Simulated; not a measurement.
Program: an electronic-structure code. Geometries: PBE0-D4/def2-TZVP. ΔE: electronic, gas phase. CBS: MP2 limit from def2 TZ/QZ plus the TZ coupled-cluster correction, frozen cores. This one scheme is used for every species. Functionals use def2-TZVPP. B3LYP here is the variant with VWN-RPA as its local correlation; programs differ in this. HSE06 is defined as in plane-wave codes. One conformer a species, not always the lowest.

Reaction (silylene formation by 1,1-elimination): `[CH3][AlH][SiH](O)F` → `[CH3][AlH2]` + `O[Si]F`

CCSD(T)/CBS gives +120.5 kJ/mol.

Another level gave +114.0 kJ/mol. Which?
A. CCSD/def2-TZVPP
B. HSE06/def2-TZVPP
C. B3LYP/def2-TZVPP
D. HSE06-D4/def2-TZVPP

A. CCSD/def2-TZVPP 114.0, HSE06 127.6, HSE06-D4 134.1, B3LYP 100.0 kJ/mol.

Largest T1 diagnostic among the species: 0.015.

At CCSD(T), def2-SVP lies −20.2 kJ/mol from the extrapolated value and def2-TZVPP −5.3 kJ/mol. From PBE to PBE0 (25 % exact exchange), in def2-TZVPP and without D4, ΔE moves by +11.6 kJ/mol. In def2-TZVPP, CCSD(T) changes the Hartree–Fock value by +5.7 kJ/mol (the triples alone add +1.3 kJ/mol) and MP2 changes it by +11.9 kJ/mol.

CCSD(T)/CBS has its own doubt, a few kJ/mol and more with outer-core shells, so smaller differences from it don't rank the levels.

Wall times of runs on species here (4 to 11 atoms): CCSD(T)/def2-SVP single point (3 runs), 0.55 to 3.5 s each; PBE0-D4/def2-TZVP vibrational analysis (3 runs), 25 s to 1.8 min each. They ran on 2 to 4 threads of Arm Neoverse V2 (where recorded). Some hosts were shared, so the times are rough. The program was a development build.
